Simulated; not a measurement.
Results of a calculation; reference values are marked as such.
Species: Ts I. Configuration: [Rn] 5f14 6d10 7s2 7p5 (a chosen configuration; the ground configuration is not known). Code: a radial shooting solver on a logarithmic mesh with Libxc functionals. Model: Dirac Kohn-Sham, PBEsol, spin-unpolarised, spherical densities, finite nucleus; open shells are shared between the two j in proportion to 2j + 1; Fermi nuclear charge, rms radius 6.13 fm (estimated from 0.836 A^(1/3) + 0.57 fm).

Normalised radial functions P(r) = r R(r) (large component), r in bohr:

```
   r/bohr * 7s1/2, o 7p3/2 (the largest magnitude, 0.844, reaches the edge; | marks zero, & curves that meet)
0.0004298                             o *
0.0006946                             o *
 0.001122                             o  *
 0.001814                             o  *
 0.002932                             o  *
 0.004738                             |o*
 0.007656                             |&
  0.01237                           * | o
     0.02                         *   | o
  0.03232                          *  | o
  0.05222                            o|  *
  0.08508                          o  |    *
   0.1375                       *     |o
   0.2222                            *|   o
   0.3591                        o    |         *
   0.5803                 *           o
   0.9378                           * |        o
    1.516                      o      |                          *
    2.449         o                   |                  *
    3.958               o             |   *
    6.397                         o   *
    10.34                             &
```

7s1/2: eigenvalue -23.969 eV, 6 radial nodes at r = 0.00901, 0.0408, 0.107, 0.231, 0.464, 0.966 bohr, <r> = 1.89 bohr, 90 % of the charge inside 2.70 bohr. 7p3/2: eigenvalue -4.813 eV, 5 radial nodes at r = 0.0458, 0.127, 0.279, 0.576, 1.29 bohr, <r> = 3.14 bohr, 90 % of the charge inside 4.69 bohr.

Run time: the run behind this needed 0.27 s of wall time on one thread (processor not recorded).
